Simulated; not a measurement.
System: C2HClF3, net charge 0, doublet state. SMILES: FC(F)(F)[CH]Cl
Structure (B3LYP-D3(BJ)/def2-TZVP minimum search):
```
C
F 1 1.3461
F 1 1.3495 2 107.78
F 1 1.3502 2 107.71 3 -114.46
C 1 1.4847 2 109.43 4 -122.75
H 5 1.0772 1 120.90 2 1.49
Cl 5 1.6848 6 119.33 1 -179.14
```
Charge 0, spin multiplicity 2.

Property: atomisation energy, in kcal/mol. Conventions: open shells spin-unrestricted; non-relativistic; no spin-orbit coupling; 6-31G* and kin with 6d, 5d where marked; atomisation electronic, to ground-state atoms; LANL2DZ with its own core potentials from Na on; 6-311+G** with 5d, 6d on Na to Ar; frozen cores in correlated levels. CBS marks a two-point X^-3 extrapolation of the correlation energy; Hartree-Fock from the larger set. The bracket is a focal-point correction in the basis named. Ab initio and DFT rows: single points at B3LYP-D3(BJ) geometries.

Coupled cluster is a level with limits of its own, used here on species with T1 under 0.025 (0.045 for open shells) and stable references: RI-MP2/CBS(cc-pV(T+d)Z,cc-pV(Q+d)Z)+[CCSD(T)-MP2]/cc-pV(T+d)Z.

Value to compare with, RI-MP2/CBS(cc-pV(T+d)Z,cc-pV(Q+d)Z)+[CCSD(T)-MP2]/cc-pV(T+d)Z: 625.4 kcal/mol.

```
level          program  atomisation energy (kcal/mol)  difference
-------------  -------  -----------------------------  ----------
MP2/STO-3G     unnamed                          493.3      -132.1
MP2/3-21G      unnamed                          514.9      -110.5
MP2/LANL2DZ    unnamed                          469.5      -155.9
MP2/6-31G*     unnamed                          608.6       -16.8
MP2/6-311+G**  unnamed                          603.9       -21.5
```

Among the 5 habitual levels, MP2/LANL2DZ lies farthest from RI-MP2/CBS(cc-pV(T+d)Z,cc-pV(Q+d)Z)+[CCSD(T)-MP2]/cc-pV(T+d)Z (-155.9 kcal/mol) and MP2/6-31G* nearest (-16.8); 0 of 5 lie above it, and their mean absolute difference is 87.4 kcal/mol, the median 110.5. One case shows no general order.

The sets are all those run for this method; left out are runs that failed, that the program found above a lower state of the same kind, or whose <S^2> lies over 0.5 above the pure value.
